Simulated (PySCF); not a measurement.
# Successive ionisation energies of radium

Calculated with PySCF 2.14, two-component X2C-1e (Gaussian nucleus, no Breit or QED terms), each ion in its own even-tempered basis; GMP2 freezes the deep shells of the larger ions and drops the highest virtual spinors; eV.

```tsv
ion	configuration	GHF (spin-free)	GHF (screened spin-orbit)	GMP2 (screened spin-orbit)	NIST	kind
Ra⁶⁶⁺	[Ar] 3d4	7643.9	7730.6	7731.5	7720 ± 40	theoretical
Ra⁶⁷⁺	[Ar] 3d3	7815.6	7899.4	7900.2	7890 ± 40	theoretical
Ra⁶⁸⁺	[Ar] 3d2	7989.2	8085.3	8085.1	8080 ± 50	theoretical
Ra⁶⁹⁺	[Ar] 3d1	8153.3	8257.2	8256.9	8250 ± 50	theoretical
Ra⁷⁰⁺	[Ar]	8964.5	8739.0	8740.1	8730 ± 60	theoretical
Ra⁷¹⁺	[Ne] 3s2 3p5	9111.2	8888.0	8889.2	8880 ± 60	theoretical
Ra⁷²⁺	[Ne] 3s2 3p4	9258.7	9051.0	9051.7	9040 ± 70	theoretical
Ra⁷³⁺	[Ne] 3s2 3p3	9456.4	9202.2	9203.0	9200 ± 90	theoretical
Ra⁷⁴⁺	[Ne] 3s2 3p2	9605.7	10199.0	10200.8	10190 ± 90	theoretical
Ra⁷⁵⁺	[Ne] 3s2 3p1	9756.6	10378.0	10377.9	10360 ± 100	theoretical
Ra⁷⁶⁺	[Ne] 3s2	10734.1	10732.1	10736.1	10720 ± 110	theoretical
Ra⁷⁷⁺	[Ne] 3s1	10902.2	10900.2	10901.1	10890 ± 120	theoretical
```
